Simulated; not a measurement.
Several starts with the same atoms were relaxed. Mo(O)2(OH)2, drawn as [O]=[Mo](=[O])([OH])[OH]. Multiplicity 1 throughout.

Atoms are numbered as in this geometry, which each start damages in one way:

```xyz
7

Mo     0.4020     0.0007     0.0613
O      1.4707     0.7687    -0.9221
O      1.2003    -0.7563     1.2814
O     -0.4745    -1.2021    -0.8823
H     -0.7417    -1.9146    -1.4735
O     -0.7054     1.1862     0.7459
H     -1.1513     1.9174     1.1894
```
Charge 0, spin multiplicity 1.

The numbers are results of B3LYP (VWN5)/def2-TZVP with def2 ECPs, restricted, not measurements.

```csv
,start,first stationary point,final structure,point group,ΔE (kcal/mol)
A,bond O4-H5 stretched by 0.5 A,minimum,same bonds,C2,0.0
B,all coordinates scaled by 1.25,minimum,same bonds,C2,0.0
C,positions of Mo1 and O3 exchanged,minimum,"formed O–O (bonds: 2 H–O, 4 Mo–O, 1 O–O)",C2v,111.6
```

ΔE is the electronic energy of the final structure above the lowest one found. Bonds are judged by distance (1.2 times the sum of covalent radii, 1.32 for bridging hydrogen, 1.5 where pieces are held stiffly; atoms across a flat four-ring of two O, N, S or halogen bridges, and doubly bridged s-block atoms, are not joined). These are local relaxations, not a global search.
